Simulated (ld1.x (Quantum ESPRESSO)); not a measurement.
**Transferability test, TM potential for bismuth**

Bi (Z = 83), norm-conserving Troullier–Martins (Kleinman–Bylander form), made with ld1.x (Quantum ESPRESSO) 7.5 (PW91, non-relativistic). Core [Kr] 4d10 4f14, reference 5s2 5p6 5d10 6s2 6p3. Waves: 5s (bound): rc 1.45 bohr; 5p (bound): rc 1.65 bohr; 5d (bound): rc 1.20 bohr; 5f channel at 0.15 Ry: rc 1.45 bohr. Local part: the f channel. Core correction: a·sin(br)/r model core inside 0.55 bohr.

Occupied shells without a wave of their own: 6p, 6s. They enter only through the test configuration that unscreens the potential, and ld1.x also counts them in the model core charge.

Energies are relative to the spin-unpolarised reference configuration 5s2 5p6 5d10 6s2 6p3; without spin polarisation the order of configurations can differ from experiment.

ld1.x takes every shell without a wave as core, so the model core holds the 6p, 6s electrons as well and exchange and correlation see them twice. This cancels in the reference configuration, but the file is broken for other ones, and its errors say nothing about a proper core correction.

```
 valence configuration  charge  ΔE all-electron (eV)  error AE − PS (meV)
  5s2 5p6 5d10 6s2 6p2      +1                 8.085                 -176
  5s2 5p6 5d10 6s2 6p1      +2                23.350                 -661
  5s2 5p6 5d10 6s2 6p0      +3                46.478                -1526
5s2 5p6 5d10 6s2 6p3.3    -0.3                -1.160                 +4.0
  5s2 5p6 5d10 6s0 6p5       0                13.578                -3224
  5s1 5p6 5d10 6s2 6p3      +1               133.247                 +156
5s2 5p6 5d10 6s2 6p2.5    +0.5                 3.197                  -54
```

Levels in the configuration 5s2 5p6 5d10 6s2 6p2:

```csv
level,all-electron (eV),pseudo (eV)
5s,-133.550,-133.692
5p,-97.629,-97.779
5d,-38.920,-39.081
6s,-18.714,-20.409
6p,-11.543,-11.861
```

These tests converged, but a pseudo level misses the all-electron one widely, so the file describes the atom poorly there or has found another state: 5s2 5p6 5d10 6s2 6p1: 6s by 2.1 eV; 5s2 5p6 5d10 6s2 6p0: 6s by 2.7 eV; 5s2 5p6 5d10 6s0 6p5: empty 6s by 2.2 eV; 5s1 5p6 5d10 6s2 6p3: 6s by 2.2 eV (a node warning on the way).

The potential misses its own reference levels by up to 1.4 eV, so it is not fit for use.

The run behind this needed 1.3 s of wall time on one thread (processor not recorded).
